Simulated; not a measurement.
Input:

Input:
```yaml
crystal:
  periodic: [false, false, false]
  atoms:
    - {symbol: Si, position_ang: [-0.09722138, 0.00181124, 0.01260638]}
    - {symbol: Cl, position_ang: [1.88649332, 0.12328809, 0.07675079]}
    - {symbol: H, position_ang: [-0.47878837, -1.02328962, -1.04155358]}
    - {symbol: H, position_ang: [-0.64922838, 1.33118039, -0.34107346]}
    - {symbol: H, position_ang: [-0.64571291, -0.37518496, 1.30769785]}
basis:
  gaussian:
    orbitals: def2-TZVP
hamiltonian:
  xc: b3lyp
  dispersion: d3bj
total_charge: -1
magnetization: {spin_polarized: true, initial_magnetization: 1}
relax: {f_tol: 0.002, max_steps: 150}
```

Problem. What final total energy does it print?

Solution. -751.58898 Eh (B3LYP-D3(BJ)/def2-TZVP). The basis has 92 functions.
